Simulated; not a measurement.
Values are calculated unless marked as measured or tabulated.
Minus the highest occupied eigenvalue as an estimate of the ionisation energy, Cs40+ to Cs54+. The LB94 potential has the -1/r tail that LDA and GGA lack but no energy functional. Code: a radial shooting solver on a logarithmic mesh with Libxc functionals. Model: scalar-relativistic Kohn-Sham, LB94 model potential, spin-polarised, spherical densities, finite nucleus; open shells are filled with parallel spins first (spin-orbit coupling, left out, can overturn this in heavy ions); Fermi nuclear charge, rms radius 4.8041 fm.

| species | configuration | HOMO | -e(HOMO) (eV) | <r> (bohr) | IE, NIST (eV) | kind |
|---|---|---|---|---|---|---|
| Cs40+ | [Ne] 3s2 3p3 | 3p up | 2977.4 | 0.262 | 2945 | theory |
| Cs41+ | [Ne] 3s2 3p2 | 3p up | 3065.4 | 0.260 | 3118 | theory |
| Cs42+ | [Ne] 3s2 3p1 | 3p up | 3153.9 | 0.258 | 3214 | theory |
| Cs43+ | [Ne] 3s2 | 3s | 3408.7 | 0.265 | 3392 | theory |
| Cs44+ | [Ne] 3s1 | 3s up | 3500.1 | 0.263 | 3485 | theory |
| Cs45+ | [Ne] | 2p | 8073.7 | 0.0960 | 7989 | theory |
| Cs46+ | [He] 2s2 2p5 | 2p down | 8309.5 | 0.0952 | 8224 | theory |
| Cs47+ | [He] 2s2 2p4 | 2p down | 8544.5 | 0.0945 | 8484 | theory |
| Cs48+ | [He] 2s2 2p3 | 2p up | 8840.1 | 0.0936 | 8726 | theory |
| Cs49+ | [He] 2s2 2p2 | 2p up | 9085.2 | 0.0928 | 9350 | theory |
| Cs50+ | [He] 2s2 2p1 | 2p up | 9329.2 | 0.0921 | 9629 | theory |
| Cs51+ | [He] 2s2 | 2s | 9982.1 | 0.106 | 9974 | theory |
| Cs52+ | [He] 2s1 | 2s up | 10213.2 | 0.106 | 10208.8 | theory |
| Cs53+ | [He] | 1s | 41843 | 0.0260 | 41861.1 | theory |
| Cs54+ | 1s1 | 1s up | 42831 | 0.0258 | 42913.1 | theory |

Reference values: NIST Atomic Spectra Database (exp. = measured, semi-emp. = semi-empirical, theory = theoretical value adopted there). Open shells are spherical and high-spin; term and fine-structure splittings are not resolved. Spin-orbit splitting is averaged out at the scalar-relativistic level.

Timing: 15 timed runs behind this took 0.03 to 0.12 s of wall time each (median 0.08 s), on one thread (processor not recorded).
